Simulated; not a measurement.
CH6AsBOSi, SMILES `O=CB([SiH3])[AsH2]`. Total charge 0; spin multiplicity 1.

```xyz
11

O     0.241   -1.180   -2.221
C    -0.570   -0.532   -1.593
B    -0.279   -0.149   -0.105
Si    0.827    1.477    0.315
As   -1.131   -1.200    1.347
H    -1.519   -0.207   -2.086
H     0.800    1.807    1.765
H     2.225    1.161   -0.086
H     0.367    2.665   -0.456
H     0.021   -1.242    2.326
H    -0.982   -2.601    0.793
```

(1) What are the harmonic wavenumbers in cm⁻¹ at PBE0-D4/def2-TZVP (finite differences of forces, unscaled)? (Best estimate.)

(2) Is this a minimum?

(3) Give the ideal-gas thermochemistry at 298.15 K and 1 bar (rigid rotor, harmonic oscillator; point group C1, symmetry number 1).

(4) And at 400, 500, 600, 800 and 1000 K?

(5) Rotational constants (cm⁻¹)?

## Answers

(1) The program gave: 62, 79, 105, 130, 177, 218, 303, 402, 474, 564, 629, 653, 750, 876, 923, 944, 987, 1008, 1036, 1400, 1740, 2211, 2219, 2223, 2247, 2267, 2822.

(2) Yes, all 27 modes are real.

(3) Zero-point energy 164.2 kJ/mol; H(298) − E = 189.6 kJ/mol; entropy 393.2 J/(mol·K), of which translation 171.2, rotation 120.6, vibration 101.5; G(298) − E = 72.4 kJ/mol. Modes under 100 cm⁻¹ are hindered rotations or soft bends, so the harmonic entropy is rough.

(4) 
| T (K) | H − E (kJ/mol) | S (J/mol/K) | G − E (kJ/mol) |
| --- | --- | --- | --- |
| 400 | 203.6 | 433.5 | 30.2 |
| 500 | 219.3 | 468.3 | -14.9 |
| 600 | 236.4 | 499.5 | -63.3 |
| 800 | 274.1 | 553.6 | -168.8 |
| 1000 | 315.3 | 599.5 | -284.2 |

(5) 0.08473, 0.05063, 0.0333.

Wall-clock times of runs on this molecule (11 atoms): PBE0-D4/def2-TZVP relaxation, 1.8 min; PBE0-D4/def2-TZVP vibrational analysis, 3.6 min. They ran on 4 threads of Arm Neoverse V2. The hosts were shared, so the times are rough. The program was a development build.
